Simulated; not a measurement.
The aim was a calculation of Cl4Pd, charge -2, singlet, at a GFN2-xTB geometry (such geometries of metal compounds can be far from the true shape) (all electrons, no relativity) (a gas-phase anion, which may not be bound at this level) with HF/3-21G.

Input for the program:
Input:
```yaml
crystal:
  periodic: [false, false, false]
  atoms:
    - {symbol: Pd, position_ang: [-0.00000000, -0.00000000, -0.00000000]}
    - {symbol: Cl, position_ang: [2.19013518, -0.73965983, 0.01465684]}
    - {symbol: Cl, position_ang: [0.73958819, 2.19017230, 0.01257871]}
    - {symbol: Cl, position_ang: [-2.19013518, 0.73965983, -0.01465684]}
    - {symbol: Cl, position_ang: [-0.73958819, -2.19017230, -0.01257871]}
basis:
  gaussian:
    orbitals: 3-21G.json
hamiltonian:
  xc: hf
total_charge: -1
```
The basis file holds 3-21G in the JSON format of the Basis Set Exchange.

The log (banner, timings and long lists left out):

```
Functional definition: HF
1041 factors; integrals over basis functions are off by at most 2.3e-4 eV
mean field evaluation 1: about -183524.2976 eV, gradient 1.8e1 eV
mean field evaluation 2: about -183524.3072 eV, gradient 1.8e1 eV
mean field evaluation 4: about -183525.2684 eV, gradient 8.9e0 eV
mean field evaluation 8: about -183525.5793 eV, gradient 4.7e-1 eV
mean field evaluation 16: about -183525.5827 eV, gradient 2.7e-3 eV
mean field evaluation 32: about -183526.3711 eV, gradient 5.6e-1 eV
mean field evaluation 64: about -183469.4867 eV, gradient 4.4e1 eV
mean field evaluation 96: about -183525.5827 eV, gradient 6.8e-2 eV
mean field evaluation 128: about -183526.0631 eV, gradient 8.6e-1 eV
mean field evaluation 160: about -183525.4378 eV, gradient 9.5e-1 eV
mean field evaluation 192: about -183525.1884 eV, gradient 2.2e-1 eV
mean field evaluation 224: about -183519.5803 eV, gradient 3.8e0 eV
mean field evaluation 256: about -183525.1864 eV, gradient 1.1e0 eV
mean field evaluation 288: about -183524.2940 eV, gradient 1.8e1 eV
mean field evaluation 320: about -183506.6480 eV, gradient 1.6e1 eV
mean field -183526.37211032 eV, -6744.4697764112 hartree, gradient 8.1e-7 eV, S^2 0.750000; 7 other end points of the search recorded, 0 dependent functions left out
reference -183526.37211032 eV, -6744.4697764112 hartree; 58, 57 occupied and 33, 34 virtual orbitals, 1041 factors
Total energy: -183526.37211032 eV, -6744.4697764112 hartree
```

What went wrong, and how is it mended?

The charge was typed as -1. The run ends without an error, but with the wrong result: -6744.46978 Eh against -6744.49493 Eh for the correct input (15.78 kcal/mol). Signs: <S^2> 0.75 in place of 0.00. Mend: total_charge -2.
```diff
   xc: hf
-total_charge: -1
+total_charge: -2
```
